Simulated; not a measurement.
`FB(S)[CH2][GeH3]` + H₂ → `FB[CH2][GeH3]` + H₂S  (hydrogenolysis of a B–S bond)

Program: an electronic-structure code. Geometries: PBE0-D4/def2-TZVP. ΔE: electronic, gas phase. CCSD(T)/CBS is the MP2 limit (def2-TZVPP, def2-QZVPP) plus CCSD(T) − MP2 in def2-TZVPP, frozen cores. This one scheme is used for every species. DFT in def2-TZVPP. For Ge outer-core shells are correlated without core-valence functions, which leaves a few kJ/mol of doubt a bond. Scalar relativity is left out up to krypton. One conformer a species, not always the lowest.

| level | ΔE (kcal/mol) |
| --- | --- |
| PBE0-D4 | 14.4 |
| HF/def2-TZVPP | 7.0 |
| MP2/def2-TZVPP | 15.0 |
| CCSD(T)/def2-TZVPP | 13.1 |

Problem. What does CCSD(T)/CBS give? (Best estimate.)

Solution. The program gave: +13.4 kcal/mol. The listed levels differ from it by 1.0, -6.4, 1.6, -0.3 kcal/mol.

Largest T1 diagnostic among the species: 0.012.

The D4 term adds +2.6 kcal/mol with B3LYP and +1.4 kcal/mol with PBE0; it sums over pairs of atoms, weighted by their polarisabilities, and B3LYP, whose exchange is more repulsive, gets the larger term. From PBE to PBE0 (25 % exact exchange), in def2-TZVPP and without D4, ΔE moves by −1.0 kcal/mol. In def2-TZVPP, CCSD(T) changes the Hartree–Fock value by +6.1 kcal/mol (the triples alone add +1.5 kcal/mol) and MP2 changes it by +8.1 kcal/mol.

B3LYP here is the variant with VWN-RPA as its local correlation; programs differ in this.

CCSD(T)/CBS has its own doubt, a few kJ/mol and more with outer-core shells, so smaller differences from it don't rank the levels.

Wall times of runs on species here (2 to 11 atoms): PBE0-D4/def2-TZVPP single point (4 runs), 0.05 to 7 s each on 2 to 4 threads; CCSD(T)/def2-QZVPP single point (2 runs), 0.15 to 8 s each on 2 threads; PBE0-D4/def2-TZVP relaxation (4 runs), 0.15 s to 1.8 min each on 2 to 4 threads; CCSD(T)/def2-TZVPP single point (4 runs), 0.1 s to 8.9 min each on 2 to 4 threads. They ran on Arm Neoverse N1 or virtual AMD Turin (where recorded). Some hosts were shared, so the times are rough. The program was a development build.
